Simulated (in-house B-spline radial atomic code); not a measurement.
Orbital energies and mean radii along the 5-electron series, configuration [He] 2s2 2p1. The effective charge is n√(-2ε), a non-relativistic measure. Computed with an all-electron radial atomic-structure program (B-spline basis): non-relativistic Hartree-Fock, average of the configuration, point nuclei.

This level leaves out relativity, spin-orbit splitting included, which matters for heavy ions.

```csv
ion,Z,energy of 1s (Eh),mean radius of 1s (bohr),energy of 2p (Eh),mean radius of 2p (bohr),effective charge of 1s
Es94+,99,-4777.38,0.01522,-1150.47,0.051713,97.748
Fm95+,100,-4875.62,0.015067,-1174.59,0.051183,98.748
Md96+,101,-4974.86,0.014918,-1198.95,0.050665,99.748
No97+,102,-5075.11,0.014771,-1223.56,0.050156,100.75
Lr98+,103,?,?,?,?,?
Rf99+,104,?,?,?,?,?
Db100+,105,?,?,?,?,?
Sg101+,106,-5486.08,0.014211,-1324.5,0.048221,104.75
Bh102+,107,-5591.32,0.014078,-1350.37,0.047761,105.75
Hs103+,108,-5697.56,0.013947,-1376.48,0.047309,106.75
Mt104+,109,-5804.81,0.013818,-1402.84,0.046865,107.75
Ds105+,110,-5913.05,0.013692,-1429.45,0.04643,108.75
```

Task: Fill in the row of Lr98+.

Result: energy of 1s (Eh): -5176.35; mean radius of 1s (bohr): 0.014627; energy of 2p (Eh): -1248.42; mean radius of 2p (bohr): 0.049658; effective charge of 1s: 101.75.

Task: Fill in the row of Rf99+.

Result: energy of 1s (Eh): -5278.59; mean radius of 1s (bohr): 0.014485; energy of 2p (Eh): -1273.53; mean radius of 2p (bohr): 0.04917; effective charge of 1s: 102.75.

Task: Fill in the row of Db100+.

Result: energy of 1s (Eh): -5381.83; mean radius of 1s (bohr): 0.014347; energy of 2p (Eh): -1298.89; mean radius of 2p (bohr): 0.048691; effective charge of 1s: 103.75.

Task: How does the screening of 1s change?

Result: Z less the effective charge goes from 1.25 at Z = 99 to 1.25 at Z = 110.

Time and hardware: 12 timed runs behind this took 0.02 to 0.03 s of wall time each (median 0.03 s), on one thread (processor not recorded).
